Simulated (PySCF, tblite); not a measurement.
Isomers of C5H7FSi, one GFN2-xTB conformer each. Single-point energies are computed at PBE0/pcSseg-1 (PySCF, gas phase, no added dispersion term), electronic only.

Problem. Rank them by PBE0/pcSseg-1 energy, lowest first (kcal/mol).
A. `C#C[C@@]1([SiH3])C[C@H]1F`
B. `[CH:1]#[C:2][Si@@H:3]1[CH2:4][CH2:5][C@H:6]1[F:7]` with C2–Si3–C4–C5 -119°, Si3–C4–C5–C6 12°, C4–C5–C6–F7 -132°, C2–Si3–C6–C5 122°

Solution. B (0.0), A (17.5).

As drawn, the lower has a four-membered ring, which the higher lacks; the higher has a three-membered ring, which the lower lacks. GFN2-xTB itself gives, in the same order: 7.1, 0.0. GFN2-xTB puts C#C[C@@]1([SiH3])C[C@H]1F lowest instead.

Problem. Which frontier levels, dipoles and rotational constants go with these structures?

Solution. 
| SMILES | HOMO (eV, PBE0/pcSseg-1) | LUMO (eV) | dipole (D) | A, B, C (MHz) |
| --- | --- | --- | --- | --- |
| C#C[Si@@H]1CC[C@H]1F | -7.63 | -0.59 | 2.12 | 3693, 1416, 1176 |
| C#C[C@@]1([SiH3])C[C@H]1F | -7.46 | 0.35 | 1.80 | 2630, 1879, 1319 |

Problem. What happens when harmonic zero-point energies from GFN2-xTB frequencies are added?

Solution. 
| SMILES | ZPE (kcal/mol) | electronic (kcal/mol) | with ZPE (kcal/mol) |
| --- | --- | --- | --- |
| C#C[Si@@H]1CC[C@H]1F | 63.1 | 0.0 | 0.0 |
| C#C[C@@]1([SiH3])C[C@H]1F | 59.4 | 17.5 | 13.8 |

The zero-point energies span 3.7 kcal/mol. The order is unchanged.

Wall time of the runs with 14 atoms in the input: PBE0/pcSseg-1 NMR shielding in PySCF (2 runs), 27 to 48 s each. They ran on one thread of Arm Neoverse N1 or Arm Neoverse V1. The hosts were shared, so the times are rough.
